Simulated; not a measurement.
Effect of the nuclear size on neutral meitnerium, [Rn] 5f14 6d7 7s2. All-electron calculation, Dirac Kohn-Sham, LDA (Slater exchange, Perdew-Wang correlation), spin-unpolarised, spherical densities, finite nucleus; open shells fill j = l - 1/2 first; Fermi nuclear charge, rms radius 6.02 fm. Program: a radial shooting solver on a logarithmic mesh with Libxc functionals. The rms radius is varied about that value; shifts are against it.

| rms radius (fm) | total energy shift (eV) | density at nucleus (e/bohr^3) | 1s1/2 shift (meV) | 2s1/2 shift (meV) | 6s1/2 shift (meV) | 6p1/2 shift (meV) | 7s1/2 shift (meV) | 6d5/2 shift (meV) | 7p1/2 (empty) shift (meV) |
|---|---|---|---|---|---|---|---|---|---|
| 4.8518 | -717 | 3.206e+07 | -259000 | -53300 | -242 | -23.8 | -22.3 | 9.94 | 1.85 |
| 5.6765 | -213 | 2.8e+07 | -77000 | -15800 | -71.7 | -7.10 | -6.61 | 2.95 | 0.546 |
| 6.0196 | 0 | 2.662e+07 | 0.000 | 0.000 | 0.000 | 0.000 | 0.000 | 0.000 | 0.000 |
| 6.3085 | 181 | 2.556e+07 | 65400 | 13400 | 60.8 | 6.05 | 5.60 | -2.51 | -0.462 |
| 6.9105 | 561 | 2.363e+07 | 203000 | 41600 | 189 | 18.8 | 17.4 | -7.78 | -1.43 |

Slopes of the eigenvalues against <r^2> in GHz/fm^2, as finite differences over the two radii next to the reference (eigenvalue slopes, not the field-shift constants of lines): 1s1/2 4550000, 2s1/2 933000, 6s1/2 4230, 6p1/2 420, 7s1/2 390, 6d5/2 -174, 7p1/2 (empty) -32.2.

Cost: 5 timed runs behind this needed 0.19 to 0.22 s of wall time each (median 0.2 s), on one thread of AMD EPYC 7R43. The hosts were shared, so the times are rough.
